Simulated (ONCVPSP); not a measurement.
## Building the ONCV potential for californium (LDA (Perdew-Wang 92), scalar-relativistic).

- Element: Cf (Z = 98)
- Generator: ONCVPSP 4.0.1
- Type: optimised norm-conserving Vanderbilt (ONCV)
- Functional: LDA (Perdew-Wang 92)
- Relativity: scalar-relativistic
- Frozen core: [Xe] 4f14 5d10
- Valence charge: 20
- Reference configuration: 5f9 6s2 6p6 6d1 7s2
- Partial waves: 6s+7s: rc 2.25 bohr, ncon 5, nbas 10, qcut 6.6 1/bohr, 2 projectors; 6p: rc 1.55 bohr, ncon 4, nbas 7, qcut 4.3 1/bohr, 2 projectors, debl 0.6 Ha; 6d: rc 3.85 bohr, ncon 5, nbas 9, qcut 4.8 1/bohr, 2 projectors, debl 1 Ha; 5f: rc 1.60 bohr, ncon 3, nbas 8, qcut 12.2 1/bohr, 1 projector
- Local potential: polynomial inside 1.55 bohr (lpopt 3, dvloc0 3 Ha)
- Core correction: Teter function fitted to the true core (icmod 2), fcfact 0.65

In the p channel the program set the typed energies aside and used -1.002, 0.250 Ha.

* Cutoffs needed: 52 Ha and 62 Ha (the cutoffs (Ha) at which the residual kinetic energy of the hardest occupied pseudo-wave falls to 1 and 0.1 mHa per electron)
* Ghost test: no bound ghost flagged; no localised positive-energy state flagged
* Largest excitation error: -182 meV (all-electron minus pseudo) for 5f10 6s2 6p5 6d0 7s2, out of 4 test configurations
* rms error of d²Exc/dni dnj: 4.20 mHa without and 0.88 mHa with the model core

The ONCVPSP run behind this took 6 s of wall time on one thread (processor not recorded).
